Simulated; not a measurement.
H5N2OY (`[NH2][Y]([NH2])[OH]`). The species carries charge 0 and has multiplicity 1. Y takes the def2 core potential.

Cartesian coordinates in Å:
```
N 1.555 1.264 0.104
Y 0.089 -0.315 0.020
N -1.982 0.244 -0.195
O 0.640 -2.263 0.137
H 2.559 1.170 0.201
H 1.373 2.260 0.052
H -2.349 1.187 -0.262
H -2.784 -0.371 -0.250
H 0.900 -3.177 0.192
```

What are the harmonic wavenumbers in cm⁻¹ at PBE0-D4/def2-TZVP (finite differences of forces, unscaled)? (Best estimate.)

The program gave: 61, 113, 118, 241, 297, 316, 381, 387, 436, 514, 523, 549, 565, 620, 1552, 1557, 3530, 3530, 3613, 3614, 4005.

Is this a minimum?

Yes, all 21 modes are real.

Give the ideal-gas thermochemistry at 298.15 K and 1 bar (rigid rotor, harmonic oscillator; point group C2v, symmetry number 2).

Zero-point energy 158.6 kJ/mol; H(298) − E = 182.8 kJ/mol; entropy 363.1 J/(mol·K), of which translation 170.3, rotation 105.3, vibration 87.6; G(298) − E = 74.5 kJ/mol. Modes under 100 cm⁻¹ are hindered rotations or soft bends, so the harmonic entropy is rough.

Wall-clock times of runs on this molecule (9 atoms): PBE0-D4/def2-TZVP relaxation, 21 s; PBE0-D4/def2-TZVP vibrational analysis, 76 s. They ran on 4 threads of Arm Neoverse V1. The hosts were shared with other jobs. The program was a development build.
